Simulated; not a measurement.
Ca+, 19 electrons, occupied as [Ar] 4s1. Method: Dirac Kohn-Sham, AM05, spin-unpolarised, spherical densities, finite nucleus; Fermi nuclear charge, rms radius 3.4776 fm; computed with a radial shooting solver on a logarithmic mesh with Libxc functionals.

X-ray form factor f0, the Fourier transform of the density (f0(0) = 19):

sin(theta)/lambda (1/angstrom)  f0 (electrons)
0.05                                    18.477
0.1                                     17.235
0.15                                    15.785
0.2                                     14.349
0.25                                    12.977
0.3                                     11.710
0.4                                      9.653
0.5                                      8.276
0.6                                      7.387
0.8                                      6.213
1                                        5.193
1.25                                     3.996
1.5                                      3.035
2                                        1.912

Time and hardware: the run behind this took 0.07 s of wall time on one thread (processor not recorded).
